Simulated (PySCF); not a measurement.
CH8FNSi2, SMILES N[SiH2][SiH2]CF. Atoms are numbered in the order given.

```xyz
13

N     -1.5673     0.2590     1.3685
Si    -1.4467    -0.3850    -0.2406
Si     0.5931     0.2448    -1.2472
C      1.7401     0.4686     0.2709
F      1.4718    -0.5378     1.1927
H     -0.7907     0.0779     1.9976
H     -1.9248     1.1990     1.4945
H     -2.6158     0.1229    -1.0220
H     -1.4976    -1.8789    -0.2024
H      0.5450     1.5583    -1.9689
H      1.1646    -0.7787    -2.1789
H      1.5409     1.4427     0.7513
H      2.8133     0.4351     0.0187
```

The structure is a stationary point at PBE0-D3(BJ)/def2-SVP. This is a generated structure with no PubChem entry under its InChIKey; it may be hypothetical. The values are those of a single conformer.

The numbers are results of PBE/def2-TZVP run with PySCF, not measurements.

Atomic charges (e):

```
atom  meta-Löwdin  Mulliken      Löwdin    IAO
----  -----------  --------  ----------  -----
N1          -0.71     -0.57       -0.27  -0.84
Si2          0.48      0.23  (withheld)   0.60
Si3          0.27      0.04  (withheld)   0.36
C4          -0.14     -0.09       -0.48  -0.23
F5          -0.31     -0.22  (withheld)  -0.32
H6           0.24      0.24        0.16   0.27
H7           0.24      0.23        0.16   0.27
H8          -0.08     -0.03       -0.03  -0.11
H9          -0.09     -0.02       -0.03  -0.11
H10         -0.07     -0.02  (withheld)  -0.10
H11         -0.07     -0.02  (withheld)  -0.10
H12          0.12      0.10        0.12   0.15
H13          0.12      0.12        0.12   0.15
```

Some entries are withheld; supply them. (The exact figures need the calculation; the answer reports its results.)


- Si2, Löwdin: 0.06
- Si3, Löwdin: 0.15
- F5, Löwdin: 0.09
- H10, Löwdin: -0.02
- H11, Löwdin: -0.02

Computed Mayer and Wiberg (Löwdin basis) orders of the bonds:
```json
[
 {"bond": "N1–Si2", "Mayer": "1.16", "Wiberg": "1.55"},
 {"bond": "Si2–Si3", "Mayer": "0.92", "Wiberg": "1.08"},
 {"bond": "Si3–C4", "Mayer": "0.98", "Wiberg": "1.16"},
 {"bond": "C4–F5", "Mayer": "0.97", "Wiberg": "1.65"},
 {"bond": "N1–H6", "Mayer": "0.91", "Wiberg": "0.95"},
 {"bond": "N1–H7", "Mayer": "0.92", "Wiberg": "0.96"},
 {"bond": "Si2–H8", "Mayer": "0.94", "Wiberg": "0.93"},
 {"bond": "Si2–H9", "Mayer": "0.92", "Wiberg": "0.93"},
 {"bond": "Si3–H10", "Mayer": "0.92", "Wiberg": "0.92"},
 {"bond": "Si3–H11", "Mayer": "0.93", "Wiberg": "0.93"},
 {"bond": "C4–H12", "Mayer": "0.94", "Wiberg": "0.90"},
 {"bond": "C4–H13", "Mayer": "0.94", "Wiberg": "0.90"}
]
```
